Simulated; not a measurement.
## Two structures, one formula

The two ends of one reaction step of CH9NOSi, closed shell (PBE0-D4/def2-TZVP).

A:

```
atom    x (Å)    y (Å)    z (Å)
 Si1  -0.7438   0.2567   0.8879
  N2   0.2099  -1.2002   0.7474
  H3  -2.0460  -0.0571   0.2407
  H4  -1.0302   0.6358   2.3047
  C5   0.1562   1.6384   0.0326
  H6   0.5684  -1.2313  -1.1948
  O7   0.7756  -1.0382  -2.1270
  H8  -0.2236  -2.0572   1.0619
  H9   1.1518  -1.1614   1.1138
 H10   1.1047   1.8555   0.5311
 H11  -0.4419   2.5528   0.0452
 H12   0.3657   1.3626  -1.0035
 H13   0.1533  -1.5566  -2.6400
```

B:

```
13
angstrom
Si -1.2748 0.5216 -0.6039
N 1.4833 -1.4075 1.1618
H -2.0495 1.1739 -1.7005
H -2.2432 0.1823 0.4782
C 0.0839 1.6053 0.0297
H 0.9377 -1.5185 0.3128
O -0.5680 -0.8656 -1.1880
H 1.2185 -2.1527 1.7937
H 2.4550 -1.5552 0.9188
H 0.6657 1.0576 0.7766
H -0.3293 2.5061 0.4908
H 0.7514 1.9090 -0.7799
H -1.1306 -1.4564 -1.6901
```

Computed with an electronic-structure code (basis: def2-TZVPP); correlated methods freeze the cores. B3LYP uses VWN-RPA correlation.

Problem. Which structure is lower at CCSD(T), and by how much? (To be estimated.)

Solution. Computed: B, by 0.356 eV (electronic energy, against the other). By their contacts, A is a complex of CH₇NSi ([CH3][SiH2][NH2]) + H₂O and B is a complex of CH₆OSi ([CH3][SiH2][OH]) + NH₃.

All methods give the same order:

| method | E(B) − E(A) (eV) |
| --- | --- |
| SPW92 | -0.233 |
| PBE-D4 | -0.290 |
| BLYP-D4 | -0.343 |
| r2SCAN-D4 | -0.349 |
| B97M-V | -0.407 |
| PBE0-D4 | -0.307 |
| B3LYP-D4 | -0.356 |
| r2SCAN0-D4 | -0.350 |
| BHLYP-D4 | -0.388 |
| CAM-B3LYP-D4 | -0.368 |
| wB97X-V | -0.357 |
| wB97M-V | -0.353 |
| B2PLYP | -0.377 |
| PBE-QIDH | -0.334 |
| RPA on PBE | -0.372 |
| HF | -0.481 |
| MP2 | -0.347 |
| CCSD | -0.374 |
| CCSD(T) | -0.356 |

No T1 diagnostic of these runs exceeds 0.010.

Labels in which every atom is bracketed show which atoms are joined, not bond orders.

For scale, one of the runs: CCSD(T)/def2-TZVPP, 261 basis functions, launched by `dft run in.yaml --threads 4 --pin off --events-out ev --progress --plain --max-ram 9574MiB`. The run took 2.7 min on 4 CPU threads of an Arm Neoverse V1 (shared host), with 6.2 GiB of host memory at its peak.
